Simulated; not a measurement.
Results of a calculation; reference values are marked as such.
All-electron atom: the titanium ion Ti2+ in [Ne] 3s1 3p6 3d2 4d1 (not the ground configuration). Code: a radial shooting solver on a logarithmic mesh with Libxc functionals. Model: non-relativistic Kohn-Sham, PBE, spin-polarised, spherical densities, point nucleus; open shells are filled with parallel spins first.

Radial electron density D(r) = 4 pi r^2 rho(r):

| r (bohr) | D(r) (e/bohr) | spin D(r) |
|---|---|---|
| 0.007931 | 3.959 | 0.0219 |
| 0.01041 | 6.118 | 0.0336 |
| 0.01377 | 9.241 | 0.0502 |
| 0.01808 | 13.19 | 0.0702 |
| 0.02392 | 17.90 | 0.0917 |
| 0.0314 | 22.33 | 0.106 |
| 0.04154 | 25.40 | 0.103 |
| 0.05497 | 25.65 | 0.0729 |
| 0.07215 | 23.16 | 0.0252 |
| 0.09546 | 20.08 | 0.00179 |
| 0.1253 | 20.03 | 0.0709 |
| 0.1658 | 24.04 | 0.256 |
| 0.2176 | 27.61 | 0.430 |
| 0.2879 | 24.78 | 0.451 |
| 0.381 | 15.80 | 0.505 |
| 0.5001 | 8.911 | 1.11 |
| 0.6617 | 8.396 | 2.30 |
| 0.8685 | 9.721 | 2.95 |
| 1.149 | 7.631 | 2.36 |
| 1.508 | 3.699 | 1.25 |
| 1.996 | 1.096 | 0.489 |
| 2.641 | 0.3346 | 0.263 |
| 3.466 | 0.3012 | 0.297 |
| 4.586 | 0.2666 | 0.267 |
| 6.019 | 0.1124 | 0.112 |
| 7.964 | 0.01917 | 0.0192 |
| 10.45 | 0.001097 | 0.00110 |

D(r) has 4 maxima, at r = 0.0488, 0.228, 0.868, 3.82 bohr, and minima at 0.110, 0.582, 3.03 bohr, inside which lie 2.14, 10.53, 19.15 electrons.

Cost: the run behind this took 0.13 s on one thread (processor not recorded).
